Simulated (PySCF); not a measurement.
All values below come from PySCF 2.14.0 with PBE0-D4/def2-TZVP. Isolated molecules, 0 K electronic values unless said otherwise. One relaxed conformer stands for a flexible species; it need not be the lowest. Delta-SCF ions had no search for a lower state. Excitations are Tamm–Dancoff values on a coarser integration grid. The basis has no diffuse functions, so Rydberg states are missing or too high.

Reference species (SMILES): `C=NCC` (C–N–C–C torsion 122°) (neutral, multiplicity 1).

* **brightest of the four lowest singlets (TDA)**: 8.11 eV
* **S1 oscillator strength**: 0.002
* **vertical ionisation energy (Delta-SCF)**: 9.59 eV
* **S1 excitation (TDA)**: 5.04 eV

After one change: the brightest of the four lowest singlets (TDA) falls by 0.32 eV; the S1 oscillator strength rises by 0.012; the vertical ionisation energy (Delta-SCF) drops by 0.35 eV; the S1 excitation (TDA) rises by 1.67 eV.

### Question
Name the change that produced these shifts. The new species is one of these.
(A) `C=CNC` (C–C–N–C torsion 152°)
(B) `C/C=N\C`
(C) `NC1CC1`
(D) `C/C=C/N`

### Answer
C, `NC1CC1`
